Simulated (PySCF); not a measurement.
# How methods differ on the fine-structure interval of Lr(68+)

Lr(68+) [Ar] 3d10 4s2 4p5 [4p1/2^2 4p3/2^3, M_J = 3/2] → Lr(68+) [Ar] 3d10 4s2 4p5 [4p1/2^1 4p3/2^4, M_J = 1/2], as a difference of total energies. All numbers are calculated (PySCF 2.14, the two-component X2C-1e Hamiltonian, in an even-tempered Gaussian basis (15 s from 14 bohr⁻², ratio 2.8; 14 p from 18 bohr⁻², ratio 2.8; 9 d from 31 bohr⁻², ratio 2.8; 4 f from 75 bohr⁻², ratio 3)). Correlated levels: [Ne] frozen; the 74 highest virtual spinors dropped. "Screened" scales the spin-orbit matrix elements by Boettger's factors to mimic the two-electron term; Breit and QED terms are absent.

| method | fine-structure interval (cm⁻¹) |
| --- | --- |
| GHF (screened spin-orbit) | 4573900 |
| GMP2 (screened spin-orbit) | 4571500 |
| GHF (bare spin-orbit) | 4691100 |
